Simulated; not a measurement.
A nudged elastic band was laid between two geometries of C3H10OSi2 (16 atoms, charge 0, multiplicity 1).

The calculation used RKS PBE0-D4/def2-SVP.

```yaml
movable_images: 5
climbing_image: yes
spring: 5.0 eV/Å²
optimiser: quadratic models (default)
start_path: IDPP
force_threshold: 0.05 eV/Å
iteration_limit: 60
end_points: relaxed
```

Image 0:

```xyz
16
Properties=species:S:1:pos:R:3
C -1.640 -0.813 -0.394
C -0.526 -0.363 0.201
C 0.551 -1.227 0.766
Si 2.238 -0.913 -0.048
O -0.220 0.954 0.334
Si -1.132 2.264 -0.200
H -2.387 -0.139 -0.820
H -1.828 -1.884 -0.470
H 0.289 -2.290 0.661
H 0.667 -1.015 1.843
H 2.816 0.397 0.371
H 3.182 -1.999 0.364
H 2.095 -0.936 -1.536
H -1.309 2.208 -1.681
H -0.347 3.462 0.194
H -2.471 2.271 0.460
```

Image 6:

```xyz
16
Properties=species:S:1:pos:R:3
C -1.727 -0.626 0.380
C -0.444 -0.243 0.445
C 0.702 -1.141 0.775
Si 1.992 -1.220 -0.615
O -0.017 1.020 0.181
Si -0.961 2.331 -0.287
H -2.529 0.065 0.107
H -2.004 -1.655 0.604
H 0.344 -2.156 0.998
H 1.219 -0.763 1.675
H 2.760 0.054 -0.725
H 2.954 -2.327 -0.319
H 1.318 -1.503 -1.919
H -0.001 3.452 -0.457
H -1.965 2.654 0.769
H -1.665 2.035 -1.569
```

Q: What changes between the two ends?

A: No bond is made or broken. The dihedral C2–O5–Si6–H16 goes from 61 to -60°. The two ends are copies of one structure, up to a mirror image or an exchange of like atoms.

Q: Give the energies along the band, and the barrier.

A: The run converged. The highest image is number 3 of 0 to 6, 2.2 kcal/mol above the ends, which have the same energy within 2 meV. A vibrational analysis at the climbing image gives one clearly imaginary mode, 140i cm⁻¹: a first-order saddle point.

| image | path coordinate (Å) | energy (kcal/mol) | dihedral C2–O5–Si6–H16 (°) |
| --- | --- | --- | --- |
| 0 | 0.00 | 0.0 | 61 |
| 1 | 0.81 | 0.5 | 49 |
| 2 | 1.61 | 1.6 | 27 |
| 3 | 2.42 | 2.2 | 0 |
| 4 | 3.23 | 1.5 | -28 |
| 5 | 4.05 | 0.4 | -49 |
| 6 | 4.87 | 0.0 | -60 |

Q: What is the geometry of the highest image?

A: 
```xyz
16
Properties=species:S:1:pos:R:3
C -1.743 -0.817 0.277
C -0.501 -0.332 0.405
C 0.697 -1.149 0.760
Si 2.053 -1.077 -0.569
O -0.153 0.966 0.197
Si -1.001 2.347 -0.238
H -2.587 -0.188 -0.010
H -1.936 -1.873 0.465
H 0.412 -2.197 0.932
H 1.143 -0.765 1.695
H 2.752 0.241 -0.573
H 3.062 -2.145 -0.285
H 1.458 -1.322 -1.918
H -0.403 2.862 -1.501
H -0.824 3.349 0.849
H -2.453 2.077 -0.441
```

Q: What are the harmonic wavenumbers there?

A: 140i, 25, 52, 122, 136, 204, 365, 459, 520, 547, 605, 681, 715, 722, 735, 783, 835, 860, 917, 934, 941, 943, 951, 952, 972, 1061, 1145, 1190, 1343, 1396, 1423, 1738, 2224, 2234, 2246, 2249, 2259, 2260, 3064, 3153, 3194, 3297 cm⁻¹.

Time of the run: 56 s on 2 threads of AMD EPYC 9R45 96-Core Processor (Zen 5), with other jobs on the host, peak memory 0.44 GiB.
